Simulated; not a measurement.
Consider the cleavage of the Si–Ge bond: `C[NH][GeH2][SiH3]` + `O[SiH](S)Cl` → `[SiH3]O[SiH](S)Cl` + `C[NH][GeH3]`.

Calculated with an electronic-structure code (gas phase, PBE0-D4/def2-TZVP geometries, no zero-point term in ΔE). CCSD(T)/CBS adds triple-zeta CCSD(T) − MP2 to the extrapolated MP2 energy (def2 sets, frozen cores). For Ge outer-core shells are correlated without core-valence functions, which leaves a few kJ/mol of doubt a bond. Scalar relativity is left out up to krypton. One conformer a species, not always the lowest.

```tsv
level	ΔE (kJ/mol)
HF/def2-TZVPP	-115.9
SCS-MP2/def2-TZVPP	-99.0
```

Problem. What does CCSD(T)/CBS give? (An estimate is asked.)

Solution. Computed: -87.8 kJ/mol. The listed levels differ from it by -28.1, -11.2 kJ/mol.

Largest T1 diagnostic among the species: 0.012.

From PBE to PBE0 (25 % exact exchange), in def2-TZVPP and without D4, ΔE moves by −9.4 kJ/mol. In def2-TZVPP, CCSD(T) changes the Hartree–Fock value by +27.7 kJ/mol (the triples alone add +3.7 kJ/mol) and MP2 changes it by +22.5 kJ/mol.

CCSD(T)/CBS has its own doubt, a few kJ/mol and more with outer-core shells, so smaller differences from it don't rank the levels.

Wall times of runs on species here (7 to 13 atoms): PBE0-D4/def2-TZVPP single point (4 runs), 1.4 to 5.5 s each on 2 to 4 threads; PBE0-D4/def2-TZVP vibrational analysis (2 runs), 1.8 to 2.8 min each on 2 threads. They ran on AMD EPYC 9R45 or Arm Neoverse V1 (where recorded). Some hosts were shared with other jobs. The program was a development build.
